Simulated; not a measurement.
Reactions of CH5BrInN (`[CH3][In]([NH2])[Br]`).

Computed with an electronic-structure code on PBE0-D4/def2-TZVP structures; ΔE is electronic, products minus reactants. CCSD(T)/CBS adds triple-zeta CCSD(T) − MP2 to the extrapolated MP2 energy (def2 sets, frozen cores). This one scheme is used for every species. Functionals use def2-TZVPP. B3LYP here is the variant with VWN-RPA as its local correlation; programs differ in this. Triplets are unrestricted, without spin–orbit coupling. Elements past krypton have def2 core potentials. For Br, Hf, In outer-core shells are correlated without core-valence functions, which leaves a few kJ/mol of doubt a bond. Scalar relativity is left out up to krypton. One conformer a species, not always the lowest.

| reaction | B3LYP-D4 (kJ/mol) | CCSD/CBS(def2) (kJ/mol) | PBE0-D4 (kJ/mol) | ωB97M-V (kJ/mol) | CCSD(T)/CBS(def2) (kJ/mol) |
| --- | --- | --- | --- | --- | --- |
| `[CH3][In]([NH2])[Br]` + H₂O → `[CH3][In]([OH])[Br]` + NH₃ | -26 | -20 | -22 | -23 | -20 |
| `[CH3][In]([NH2])[Br]` + H₂S → `[NH2][In]([SH])[Br]` + CH₄ | -106 | -102 | -106 | -102 | -102 |
| `[CH3][In]([NH2])[Br]` + H₂ → `[CH3][InH][Br]` + NH₃ | -8 | -6 | -13 | -10 | 0 |
| `[CH3][In]([NH2])[Br]` + `[OH][Hf]([F])([SH])[Cl]` → `C[S][Hf]([OH])([F])[Cl]` + `[NH2][InH][Br]` | 49 | 56 | 49 | 51 | 56 |
| `[CH3][In]([NH2])[Br]` + H–F → `[NH2][In]([F])[Br]` + CH₄ | -74 | -64 | -64 | -69 | -63 |
| `[CH3][In]([NH2])[Br]` + HCl → `[CH3][In]([Cl])[Br]` + NH₃ | -112 | -107 | -113 | -110 | -105 |
| `[CH3][In]([NH2])[Br]` + `CNC` → `C[N](C)[In]([CH3])[Br]` + NH₃ | -1 | -2 | 1 | 2 | -6 |
| `[CH3][In]([NH2])[Br]` + H₂O → `[CH3][In]([NH2])[OH]` + HBr | 116 | 120 | 123 | 117 | 117 |
| `[CH3][In]([NH2])[Br]` → `[CH2]` (triplet) + `[NH2][InH][Br]` | 456 | 457 | 460 | 465 | 469 |
| `[CH3][In]([NH2])[Br]` + NH₃ → `[NH2][In]([NH2])[Br]` + CH₄ | -20 | -20 | -16 | -17 | -20 |

Largest T1 diagnostic: 0.015, for `[OH][Hf]([F])([SH])[Cl]`.

Wall-clock times of runs on species here (2 to 15 atoms): PBE0-D4/def2-TZVPP single point (22 runs), 0.05 to 13 s each on 2 to 4 threads, plus one NVIDIA H100 GPU for 2 of the runs; PBE0-D4/def2-TZVP vibrational analysis (20 runs), 0.15 s to 3.6 min each on 2 to 4 threads, plus one NVIDIA H100 GPU for one of the runs. They ran on various AMD EPYC, Arm Neoverse and Intel Xeon processors (where recorded). Some hosts and some GPUs were shared, and the program was a development build.
